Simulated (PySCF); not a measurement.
Ground-state electric properties of a mixed set of molecules.

All values: PBE0/def2-SVPD (PySCF) at GFN2-xTB geometries, gas phase, one conformer each. Core orbitals are frozen in the response; Δα² is half the sum of the squared differences of the principal polarisabilities.

Question: Rank by polarisability anisotropy Δα, highest first.
A. `[CH3:1][N:2]([CH3:3])[C@:4]12[CH2:5][C@H:6]1[CH2:7]2` with C1–N2–C4–C5 -87°
B. `[CH3:1][CH2:2][NH:3][C@:4]12[CH2:5][C@H:6]1[CH2:7]2` with C1–C2–N3–C4 179°, C2–N3–C4–C5 -97°
C. `[O:1]=[C:2]([SiH3:3])/[CH:4]=[CH:5]\[F:6]` with O1–C2–C4–C5 180°
D. `[H]/[N:7]=[C:6]1\[C@H:2]([CH3:1])[CH2:3][CH2:4][CH2:5]1` with C1–C2–C3–C4 -154°, C2–C3–C4–C5 39°, C3–C4–C5–C6 -32°, C4–C5–C6–N7 -166°
E. `[CH:1]#[C:2][C@@H:3]1[SiH2:4][CH2:5][CH2:6][C@H:7]1[F:8]` with C2–C3–Si4–C5 -104°, C3–Si4–C5–C6 11°, Si4–C5–C6–C7 -36°, C5–C6–C7–F8 -68°
F. `[H]/[P:6]=[P:5]\[N:3]([CH2:2][CH3:1])[CH3:4]` with C1–C2–N3–C4 88°, C2–N3–P5–P6 0°

Answer: F (7.56 Å³), C (4.37 Å³), E (3.69 Å³), D (3.09 Å³), B (2.83 Å³), A (1.77 Å³).

Question: Rank by dipole moment, highest first.
A. `[CH3:1][S:2][c:3]1[cH:4][cH:5][cH:6][cH:7][n:8]1` with C1–S2–C3–C4 180°
B. `[NH2:1][c:2]1[cH:3][cH:4][cH:5][cH:6][c:7]1[SH:8]` with C6–C7–S8–H -133° (2-aminothiophenol)
C. `[CH3:1][CH2:2][NH:3][C@:4]12[CH2:5][C@H:6]1[CH2:7]2` with C1–C2–N3–C4 179°, C2–N3–C4–C5 -97°
D. `[CH3:1][N:2]([CH3:3])[C@:4]12[CH2:5][C@H:6]1[CH2:7]2` with C1–N2–C4–C5 -87°
E. `[O:1]=[C:2]([SiH3:3])/[CH:4]=[CH:5]\[F:6]` with O1–C2–C4–C5 180°
F. `[H]/[P:6]=[P:5]\[N:3]([CH2:2][CH3:1])[CH3:4]` with C1–C2–N3–C4 88°, C2–N3–P5–P6 0°

Answer: F (3.81 D), E (2.97 D), B (1.89 D), A (1.29 D), C (1.03 D), D (0.79 D).

All values together:

```csv
SMILES,formula,μ (D),HOMO (eV),LUMO (eV),α (Å³),Δα (Å³),electrons,α per electron (Å³)
O=C([SiH3])/C=C\F,C3H5FOSi,2.97,-7.12,-2.13,10.11,4.37,54,0.187
CCN[C@]12C[C@H]1C2,C6H11N,1.03,-6.33,0.80,11.50,2.83,54,0.213
[H]/N=C1/CCC[C@H]1C,C6H11N,2.46,-7.00,-0.06,11.19,3.09,54,0.207
CN(C)[C@]12C[C@H]1C2,C6H11N,0.79,-6.11,0.81,11.38,1.77,54,0.211
[H]/P=P\N(C)CC,C3H9NP2,3.81,-6.17,-1.74,14.98,7.56,64,0.234
Nc1ccccc1S,C6H7NS,1.89,-6.11,-0.35,14.69,8.78,66,0.223
CSc1ccccn1,C6H7NS,1.29,-6.28,-0.84,14.57,9.69,66,0.221
C#C[C@@H]1[SiH2]CC[C@H]1F,C6H9FSi,1.33,-7.46,0.39,13.63,3.69,68,0.200
```

Conformers: `[O:1]=[C:2]([SiH3:3])/[CH:4]=[CH:5]\[F:6]` with O1–C2–C4–C5 180°; `[CH3:1][CH2:2][NH:3][C@:4]12[CH2:5][C@H:6]1[CH2:7]2` with C1–C2–N3–C4 179°, C2–N3–C4–C5 -97°; `[H]/[N:7]=[C:6]1\[C@H:2]([CH3:1])[CH2:3][CH2:4][CH2:5]1` with C1–C2–C3–C4 -154°, C2–C3–C4–C5 39°, C3–C4–C5–C6 -32°, C4–C5–C6–N7 -166°; `[CH3:1][N:2]([CH3:3])[C@:4]12[CH2:5][C@H:6]1[CH2:7]2` with C1–N2–C4–C5 -87°; `[H]/[P:6]=[P:5]\[N:3]([CH2:2][CH3:1])[CH3:4]` with C1–C2–N3–C4 88°, C2–N3–P5–P6 0°; `[NH2:1][c:2]1[cH:3][cH:4][cH:5][cH:6][c:7]1[SH:8]` with C6–C7–S8–H -133°; `[CH3:1][S:2][c:3]1[cH:4][cH:5][cH:6][cH:7][n:8]1` with C1–S2–C3–C4 180°; `[CH:1]#[C:2][C@@H:3]1[SiH2:4][CH2:5][CH2:6][C@H:7]1[F:8]` with C2–C3–Si4–C5 -104°, C3–Si4–C5–C6 11°, Si4–C5–C6–C7 -36°, C5–C6–C7–F8 -68°.

How closely does the mean polarisability follow the number of electrons in this set?

The correlation coefficient is 0.91; α per electron runs from 0.187 to 0.234 Å³.

Run times: 8 timed runs behind this (TDDFT PBE0/def2-SVPD; inputs of 11 to 18 atoms) took 29 to 98 s of wall time each (median 42 s), on one thread of various Arm Neoverse and Intel Xeon processors (where recorded). Some hosts were shared with other jobs, which can slow a run.
